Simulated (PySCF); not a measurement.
PySCF input:

```python
from pyscf import gto, scf, dft

mol = gto.M(
    atom='''
    Be   -0.00000000   -0.00000000   -1.40761641
    O     0.00000000    0.00000000    0.00000000
    Be    0.00000000    0.00000000    1.40761641
    ''',
    basis='def2-tzvpd',
    charge=1,
    spin=1,
    symmetry='D2h',
    verbose=4,
)

mf = dft.UKS(mol, xc='m062x').density_fit(auxbasis='def2-universal-jkfit')
mf.grids.level = 4
mf.conv_tol = 1e-9
mf.max_cycle = 100
mf.max_memory = 1500
mf.kernel()
if not mf.converged:
    mf = mf.newton()
    mf.kernel(mf.make_rdm1())
mf.analyze()
```

**Question.** Which total energy does the run end on?

**Answer.** -104.44432 Eh (M06-2X/def2-TZVPD).

This state (charge 1, doublet) is run at the relaxed geometry of the species with charge 0 and multiplicity 3.
